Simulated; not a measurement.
Task: Method: scalar-relativistic Kohn-Sham, LB94 model potential, spin-unpolarised, spherical densities, finite nucleus; Fermi nuclear charge, rms radius of each element as measured or else 0.836 A^(1/3) + 0.57 fm; computed with a radial shooting solver on a logarithmic mesh with Libxc functionals. Response by self-consistent Sternheimer equations with the Hartree and adiabatic LDA kernel, the relativistic mass of each level held fixed and spin-orbit coupling left out. For heavy and open-shell atoms this level of theory can miss by tens of per cent. Rank Yb2+, Ra, Am, Es2+, Pb, Eu, Bk, Be, At+ (NIST ground configurations) by static dipole polarisability, largest first.

Result: Ra 168.4, Eu 129.3, Am 100.3, Bk 91.00, Pb 49.19, Be 42.85, At+ 22.79, Es2+ 9.817, Yb2+ 6.750 bohr^3.

Cost: 9 timed runs behind this took 0.12 to 1.4 s of wall time each (median 1.2 s), on one thread (processor not recorded).
